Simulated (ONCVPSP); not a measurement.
## Plane-wave convergence, ONCV potential for molybdenum

Mo (Z = 42), optimised norm-conserving Vanderbilt (ONCV), made with ONCVPSP 4.0.1 (PBE, scalar-relativistic). Core [Ar] 3d10 4s2, reference 4p6 4d5 5s0.75 5p0.25. Waves: 5s: rc 2.90 bohr, ncon 4, nbas 8, qcut 1.8 1/bohr, 2 projectors, debl 1.1 Ha; 4p+5p: rc 2.35 bohr, ncon 4, nbas 7, qcut 4.9 1/bohr, 2 projectors; 4d: rc 2.40 bohr, ncon 3, nbas 8, qcut 5.5 1/bohr, 1 projector; f scattering state at 0.23 Ha: rc 2.75 bohr, ncon 4, nbas 7, qcut 4.2 1/bohr, 3 projectors, debl 2.8 Ha. Local part: polynomial inside 1.65 bohr (lpopt 2, dvloc0 2 Ha). Core correction: Teter function, fcfact 1.5, rcfact 1.75.

Problem. For each optimised wave give the share of its norm inside rc, the residual kinetic energy above qcut (Ha) and the cutoffs (Ha) for errors of 10, 1, 0.1 and 0.01 mHa per electron.

Solution.

| wave | norm inside rc | residual KE | 10 mHa | 1 mHa | 0.1 mHa | 0.01 mHa |
| --- | --- | --- | --- | --- | --- | --- |
| 5s | 0.344 | 5.9e-03 | 1.3 | 5.9 | 18.6 | 22.3 |
| s projector 2 | 0.145 | 9.5e-02 | 2.9 | 9.0 | 19.4 | 22.9 |
| 4p | 0.978 | 1.1e-04 | 8.3 | 10.3 | 12.3 | 25.9 |
| 5p | 0.041 | 1.9e-05 | 5.5 | 8.4 | 10.6 | 12.7 |
| 4d | 0.737 | 1.4e-05 | 9.6 | 11.9 | 13.7 | 17.6 |
| f projector 1 | 0.017 | 1.0e-05 | 1.0 | 3.6 | 6.5 | 9.3 |
| f projector 2 | 0.249 | 1.5e-01 | 27.6 | 34.2 | 40.5 | 57.3 |
| f projector 3 | 0.224 | 1.6e+00 | 24.5 | 39.9 | 44.9 | 48.6 |

The occupied waves need 12 Ha and 19 Ha for 1 and 0.1 mHa. The cutoffs count occupied waves only; projector 3 of the f channel, the hardest unoccupied one, needs 40 Ha at the loose tolerance. Note: no bound ghost flagged; GHOST(+) flagged for s at 48.4 eV. 2 of 4 tests not solved or not reliable.

Run time: the ONCVPSP run behind this took 5.5 s of wall time on one thread (processor not recorded).
